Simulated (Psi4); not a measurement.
OZn (SMILES [O]=[Zn]), singlet, geometry from GFN2-xTB (such geometries of metal compounds can be far from the true shape).

The Psi4 input:
```
memory 2 GB

molecule mol {
0 1
Zn   -0.000000   -0.000000   -0.338227
O     0.000000    0.000000    1.268352
}

set {
  basis def2-svp
  reference rks
  scf_type pk
  puream true
  d_convergence 1e-8
  dft_radial_points 99
  dft_spherical_points 590
}

energy('pbe0')
print_variables()
```

Problem. What dipole moment does PBE0/def2-SVP (Psi4) give?

Solution. 5.44 D

Problem. Estimate the total energy that PBE0/def2-SVP returns for this input.

Solution. -1853.8365 Eh

Problem. What number of basis functions does PBE0/def2-SVP give?

Solution. 45
